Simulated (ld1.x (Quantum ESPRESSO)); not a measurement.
**Transferability test, TM potential for Ra**

```
Element                 : Ra
Generator               : ld1.x (Quantum ESPRESSO) 7.5
Type                    : norm-conserving Troullier–Martins (Kleinman–Bylander form)
Functional              : PBE
Relativity              : scalar-relativistic
Frozen core             : [Rn]
Valence charge          : 2
Reference configuration : 6d0 7s1 7p1
Partial waves           : 7s (bound): rc 4.15 bohr; 7p (bound): rc 3.80 bohr; 6d (bound, empty): rc 4.05 bohr
Local potential         : all-electron potential smoothed inside 3.65 bohr (lloc = -1)
Core correction         : none
```

Energies are relative to the spin-unpolarised reference configuration 6d0 7s1 7p1; without spin polarisation the order of configurations can differ from experiment.

```csv
valence configuration,charge,ΔE all-electron (eV),error AE − PS (meV)
6d0 7s2 7p0,0,-2.341,+42
6d0 7s1 7p0,+1,3.104,+6.8
6d0 7s1.5 7p0,+0.5,-0.172,+25
6d0.5 7s1.5 7p0,0,-1.354,+105
6d1 7s0 7p0,+1,4.739,+264
6d0 7s0 7p2,0,2.469,+460
```

Task: What are ΔE and the potential's error for 6d0 7s0 7p1?

Result: ΔE = 6.163 eV all-electron; the error (AE − PS) is +1029 meV.

Levels in the configuration 6d0 7s2 7p0:

```tsv
level	all-electron (eV)	pseudo (eV)
7s	-3.281	-3.300
```

These tests converged, but a pseudo level misses the all-electron one widely, so the file describes the atom poorly there or has found another state: 6d0 7s0 7p1: empty 6d by 2.3 eV (a node warning on the way).

Note: ghost states, extra bound levels that the all-electron valence spectrum of the same l lacks: s at -11.1 eV, p at -0.49 eV. A true bound ghost makes a file unfit for plane-wave use.

Timing: the run behind this took 1.9 s on one thread (processor not recorded).
